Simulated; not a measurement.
```xyz
9

N     1.1509    2.6500    0.8016
C     0.7491    1.5705    0.8134
C     0.2642    0.2447    0.8716
C    -0.1975   -0.4183   -0.2064
C    -0.6735   -1.7569   -0.0793
N    -1.0567   -2.8364    0.0268
C    -0.2368    0.1645   -1.5069
N    -0.2720    0.6270   -2.5595
H     0.2723   -0.2452    1.8388
```

Total charge 0; spin multiplicity 1.

(1) List the r2SCAN/def2-TZVPP orbital energies in eV. (Estimate.)

Results:

(1) The program gave: Occupied: -386.84, -386.80, -386.80, -277.22, -276.59, -275.62, -275.55, -275.50, -25.67, -25.21, -25.11, -23.72, -20.28, -17.33, -15.62, -13.76, -12.26, -10.61, -10.51, -10.39, -10.21, -10.10, -10.09, -9.90, -9.73, -8.48. Lowest empty: -4.93, -2.08, -1.48, -1.00, -0.43, 0.19, 0.77, 1.39.
